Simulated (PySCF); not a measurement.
Isomers of C7H13P, mass 128.075 u with the commonest isotopes. Computed with PBE0/pcSseg-1 in PySCF (dipole) on a GFN2-xTB geometry, gas phase. One conformer each, none proved a minimum here; rigid rotors.

Question: Order these by dipole moment, largest first.
A. `[CH3:1][CH2:2][CH2:3][P:4]1[CH:5]=[C:6]1[CH2:7][CH3:8]` with C1–C2–C3–P4 -63°, C2–C3–P4–C5 113°, C5–C6–C7–C8 -10°
B. `[CH:1]#[C:2][CH2:3][P:4]([CH3:5])[CH:6]([CH3:7])[CH3:8]` with C2–C3–P4–C5 66°, C3–P4–C6–C7 72°
C. `[CH3:1][P:2]([CH3:3])[C:4]1=[CH:5][CH2:6][CH2:7][CH2:8]1` with C1–P2–C4–C5 26°, C4–C5–C6–C7 -14°, C5–C6–C7–C8 20°, C6–C7–C8–C4 -20°, P2–C4–C8–C7 -163°
D. `[CH2:1]=[P:2]1([C@@H:3]([CH3:4])[CH2:5][CH3:6])[CH:7]=[CH:8]1` with C1–P2–C3–C4 170°, P2–C3–C5–C6 -59°

Answer: D (2.80 D), A (1.83 D), B (1.58 D), C (1.26 D).

Question: Order these by rotational constant B, smallest first.
A. `[CH2:1]=[P:2]1([C@@H:3]([CH3:4])[CH2:5][CH3:6])[CH:7]=[CH:8]1` with C1–P2–C3–C4 170°, P2–C3–C5–C6 -59°
B. `[CH3:1][P:2]([CH3:3])[C:4]1=[CH:5][CH2:6][CH2:7][CH2:8]1` with C1–P2–C4–C5 26°, C4–C5–C6–C7 -14°, C5–C6–C7–C8 20°, C6–C7–C8–C4 -20°, P2–C4–C8–C7 -163°
C. `[CH3:1][CH2:2][CH2:3][P:4]1[CH:5]=[C:6]1[CH2:7][CH3:8]` with C1–C2–C3–P4 -63°, C2–C3–P4–C5 113°, C5–C6–C7–C8 -10°
D. `[CH:1]#[C:2][CH2:3][P:4]([CH3:5])[CH:6]([CH3:7])[CH3:8]` with C2–C3–P4–C5 66°, C3–P4–C6–C7 72°
E. `[CH3:1][CH:2]=[C:3]=[P:4][C@@H:5]([CH3:6])[CH2:7][CH3:8]` with C3–P4–C5–C6 50°, P4–C5–C7–C8 -65°

Answer: C (754.4 MHz), E (787.0 MHz), D (979.9 MHz), B (1121 MHz), A (1470 MHz).

Question: Order these by rotational constant C, smallest first.
A. `[CH2:1]=[P:2]1([C@@H:3]([CH3:4])[CH2:5][CH3:6])[CH:7]=[CH:8]1` with C1–P2–C3–C4 170°, P2–C3–C5–C6 -59°
B. `[CH:1]#[C:2][CH2:3][P:4]([CH3:5])[CH:6]([CH3:7])[CH3:8]` with C2–C3–P4–C5 66°, C3–P4–C6–C7 72°
C. `[CH3:1][P:2]([CH3:3])[C:4]1=[CH:5][CH2:6][CH2:7][CH2:8]1` with C1–P2–C4–C5 26°, C4–C5–C6–C7 -14°, C5–C6–C7–C8 20°, C6–C7–C8–C4 -20°, P2–C4–C8–C7 -163°
D. `[CH3:1][CH2:2][CH2:3][P:4]1[CH:5]=[C:6]1[CH2:7][CH3:8]` with C1–C2–C3–P4 -63°, C2–C3–P4–C5 113°, C5–C6–C7–C8 -10°

Answer: D (733.8 MHz), B (816.6 MHz), C (928.7 MHz), A (1190 MHz).

| SMILES | point group | Ia (u·Å²) | Ib (u·Å²) | Ic (u·Å²) | κ | μa (D) | μb (D) | μc (D) |
| --- | --- | --- | --- | --- | --- | --- | --- | --- |
| CP(C)C1=CCCC1 | C1 | 155.51 | 450.78 | 544.20 | -0.83 | 0.33 | 0.17 | 1.20 |
| C#CCP(C)C(C)C | C1 | 151.54 | 515.75 | 618.85 | -0.87 | 0.95 | 0.10 | 1.26 |
| CCCP1C=C1CC | C1 | 116.92 | 669.95 | 688.74 | -0.99 | 1.11 | 0.01 | 1.45 |
| C=P1([C@@H](C)CC)C=C1 | C1 | 216.51 | 343.70 | 424.67 | -0.51 | 0.94 | 2.38 | 1.14 |
| CC=C=P[C@@H](C)CC | C1 | 129.60 | 642.16 | 694.23 | -0.96 | 0.58 | 1.51 | 0.36 |

Cost: 5 timed runs behind this (PBE0/pcSseg-1 NMR shielding; inputs of 21 atoms) took 39 s to 1.8 min of wall time each (median 47 s), on one thread of Arm Neoverse V1 or Intel Xeon Platinum 8375C (where recorded). Some hosts were shared, so the times are rough.
